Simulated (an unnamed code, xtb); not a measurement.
One start relaxed at several levels (xtb for GFN2-xTB, else the unnamed code in def2-TZVP; correlated levels with the program's default frozen cores; the unnamed code runs restricted): [BH4O3]+ (intended: SMILES OB(O)[OH2+]), flat 2D drawing taken as the geometry.

```xyz
8

O     -1.1113     1.0693    -0.5178
B     -0.3930     0.0713     0.1084
O     -0.9852    -0.6889     1.0961
O      0.9173    -0.1664    -0.2530
H     -0.6994     1.5983    -1.2050
H     -0.4876    -1.3803     1.5299
H      1.4251    -0.8721     0.1898
H      1.3341     0.3688    -0.9483
```
Charge +1, spin multiplicity 1.

MP2 started from a stationary point reached with B3LYP (VWN5)/def2-TZVP. The start has about C2v symmetry, which a relaxation tends to keep; saddle points are then followed down their imaginary modes, and whether a run stops on one can hang on numerical noise. Bonds are judged by distance (1.2 times the sum of covalent radii, 1.32 for bridging hydrogen, 1.5 where pieces are held stiffly; atoms across a flat four-ring of two O, N, S or halogen bridges, and doubly bridged s-block atoms, are not joined).

| level | first stationary point | lowering from it (kcal/mol) | final structure | point group | B–O bonds (Å) | O–H bonds (Å) | lowest mode (cm⁻¹) | rough cost (core-s, shared machine) |
|---|---|---|---|---|---|---|---|---|
| GFN2-xTB | first-order saddle, 265i cm⁻¹ | 0.2 | same bonds | Cs | 1.285 to 1.624 | 0.954 to 0.971 | 116 | - |
| PBE | saddle of order 2, 168i, 126i cm⁻¹ | 0.1 | same bonds | near C2 | 1.325 to 1.547 | 0.970 to 0.980 | 118 | 300 |
| B3LYP (VWN5) | first-order saddle, 148i cm⁻¹ | 0.1 | same bonds | C2 | 1.317 to 1.539 | 0.962 to 0.973 | 168 | 300 |
| MP2 | saddle of order 2, 163i, 128i cm⁻¹ | 0.1 | same bonds | near C2 | ___ | ___ | ___ | 1000 (from a pre-relaxed start) |

Q: Estimate the withheld MP2 entries.

A: 
- MP2, B–O bonds (Å): 1.321 to 1.529
- MP2, O–H bonds (Å): 0.963 to 0.974
- MP2, lowest mode (cm⁻¹): 107

GFN2-xTB: Another start of this set ends 8.92 kcal/mol lower at this level (same bonds; that end against this one: B–O 1.31/1.49 against 1.28/1.62 Å; sorted bond angles differing by up to 10°; Cs).
PBE: Another start of this set ends 11.9 kcal/mol lower at this level (same bonds; that end against this one: B–O 1.33/1.50 against 1.33/1.55 Å; sorted bond angles differing by up to 15°; H–O–B–O torsions 1/9/171° against 8/17/18/22/159/161°; Cs).
B3LYP (VWN5): Another start of this set ends 12.5 kcal/mol lower at this level (same bonds; that end against this one: B–O 1.32/1.50 against 1.32/1.54 Å; sorted bond angles differing by up to 14°; H–O–B–O torsions 0/180° against 13/16/164°; C2v).
MP2: Another start of this set ends 13.3 kcal/mol lower at this level (same bonds; that end against this one: sorted bond angles differing by up to 15°; H–O–B–O torsions 1/7/173° against 7/16/18/19/161/162°; near C2v).
